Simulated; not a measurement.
The gradient vanishes at this geometry of C4 (point group D2).

```xyz
4

C      0.9836    -0.0188    -0.1931
C     -0.0188     0.9836     0.1931
C     -0.9836     0.0188    -0.1931
C      0.0188    -0.9836     0.1931
```
Charge 0, spin multiplicity 1.

Is this stationary point a minimum or a saddle point for PBE-D3(BJ)/def2-TZVP, restricted as run? Give the evidence from the Hessian.

First-order saddle, 875i cm⁻¹. Vibrational wavenumbers (cm⁻¹): 875i, 544, 580, 637, 1213, 1287. The lowest imaginary mode moves mainly C1, C2, C3, C4. Stepping along it and relaxing lowers the energy by 1.67 eV: the atoms rearrange to a network that is planar, 5 bonds (2 C with 2 neighbours, 2 C with 3 neighbours), and the point group is then D2h (minimum). The finite-difference Hessian keeps the D3 coordination weights fixed. The multiplicity was held at 1; other spin states were not compared, and one may lie lower.
